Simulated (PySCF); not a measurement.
**Level dependence for SMILES [CH3][Cd][CH3], C2H6Cd**

Cartesian coordinates in Å; atom numbers follow the order of the lines, from 1:
```xyz
9

Cd    0.023    0.018    0.000
C    -0.002   -0.014    2.213
H    -0.438    0.902    2.613
H     1.005   -0.110    2.618
H    -0.593   -0.855    2.579
C     0.005    0.017   -2.212
H    -1.018    0.016   -2.590
H     0.508   -0.867   -2.605
H     0.510    0.895   -2.614
```

Two-component X2C with spin–orbit coupling, PySCF, GFN2-xTB geometry. At PBE0/pcSseg-1 (x2c-TZVPall-2c with free s on Cd), spin–orbit X2C, in dichloromethane: σ(Cd, atom 1), ppm = 4113; σ(C2), ppm = 189.9; Vzz(Cd, atom 1), au = -5.229.

How do these values move with PBE0/pcSseg-1 (x2c-TZVPall-2c with free s on Cd), spin–orbit X2C, in water; PBE0/pcSseg-1 (x2c-TZVPall-2c with free s on Cd), spin–orbit X2C?

Results:


```csv
level,"σ(Cd, atom 1), ppm","σ(C2), ppm","Vzz(Cd, atom 1), au",basis functions
"PBE0/pcSseg-1 (x2c-TZVPall-2c with free s on Cd), spin–orbit X2C, in water",4133,191.0,-5.181,153
"PBE0/pcSseg-1 (x2c-TZVPall-2c with free s on Cd), spin–orbit X2C",4001,183.6,-5.473,153
```

σ(Cd, atom 1), ppm: from 4001 (PBE0/pcSseg-1 (x2c-TZVPall-2c with free s on Cd), spin–orbit X2C) to 4133 (PBE0/pcSseg-1 (x2c-TZVPall-2c with free s on Cd), spin–orbit X2C, in water). σ(C2), ppm: from 183.6 (PBE0/pcSseg-1 (x2c-TZVPall-2c with free s on Cd), spin–orbit X2C) to 191.0 (PBE0/pcSseg-1 (x2c-TZVPall-2c with free s on Cd), spin–orbit X2C, in water). Vzz(Cd, atom 1), au: from -5.473 (PBE0/pcSseg-1 (x2c-TZVPall-2c with free s on Cd), spin–orbit X2C) to -5.181 (PBE0/pcSseg-1 (x2c-TZVPall-2c with free s on Cd), spin–orbit X2C, in water).

Timing: 3 timed runs behind this (inputs of 9 atoms) took 52 to 57 s of wall time each, on one thread of Arm Neoverse V2. The hosts were shared with other jobs, which can slow a run.
